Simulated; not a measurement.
Reactions of `[NH2][Mg][O][SiH3]`.

Program: an electronic-structure code. Geometries: PBE0-D4/def2-TZVP. ΔE: electronic, gas phase. CBS: MP2 limit from def2 TZ/QZ plus the TZ coupled-cluster correction, frozen cores. This one scheme is used for every species. DFT in def2-TZVPP. B3LYP here is the variant with VWN-RPA as its local correlation; programs differ in this. For Mg outer-core shells are correlated without core-valence functions, which leaves a few kJ/mol of doubt a bond. One conformer a species, not always the lowest.

```csv
reaction,CCSD/CBS(def2) (kcal/mol),B3LYP-D4 (kcal/mol)
`[NH2][Mg][O][SiH3]` + `O[SiH2][AlH2]` → `[AlH2][SiH2]O[SiH3]` + `[NH2][Mg][OH]`,5.1,3.9
`[NH2][Mg][O][SiH3]` + NH₃ → `[NH2][Mg][NH2]` + `O[SiH3]`,25.2,24.0
`[NH2][Mg][O][SiH3]` + `CNC` → `C[N](C)[Mg][NH2]` + `O[SiH3]`,28.3,27.0
`[NH2][Mg][O][SiH3]` + H₂S → `[SiH3][O][Mg][SH]` + NH₃,-18.2,-17.8
`[NH2][Mg][O][SiH3]` + `OCS` → `OC([SiH3])S` + `[NH2][Mg][OH]`,35.2,33.4
`[NH2][Mg][O][SiH3]` + `[CH3][Mg][OH]` → `[CH3][Mg][O][SiH3]` + `[NH2][Mg][OH]`,0.0,-0.1
`[NH2][Mg][O][SiH3]` + `OBOCF` → `FCOBO[SiH3]` + `[NH2][Mg][OH]`,9.2,8.4
`[NH2][Mg][O][SiH3]` + CH₃OH → `O[SiH3]` + `C[O][Mg][NH2]`,10.0,8.9
`[NH2][Mg][O][SiH3]` + CH₃SH → `C[S][Mg][O][SiH3]` + NH₃,-13.6,-13.5
`[NH2][Mg][O][SiH3]` + `CS[SiH2]S` → `C[S][Mg][O][SiH3]` + `N[SiH2]S`,-10.9,-10.1
```

(1) Give the CCSD(T)/CBS values in the same order. (Estimate.)

Largest T1 diagnostic: 0.013, for `FCOBO[SiH3]`.

Answers

(1) Computed: 5.2, 25.0, 27.5, -18.3, 34.1, 0.0, 9.2, 10.0, -13.9, -10.2 kcal/mol.

Wall times of runs on species here (3 to 13 atoms): PBE0-D4/def2-TZVPP single point (23 runs), 0.25 to 6 s each on 2 to 4 threads; PBE0-D4/def2-TZVP vibrational analysis (22 runs), 2.9 s to 3.2 min each on 2 to 4 threads, plus one NVIDIA H100 GPU for one of the runs. They ran on various AMD EPYC, Arm Neoverse and Intel Xeon processors (where recorded). Some hosts and some GPUs were shared, and the program was a development build.
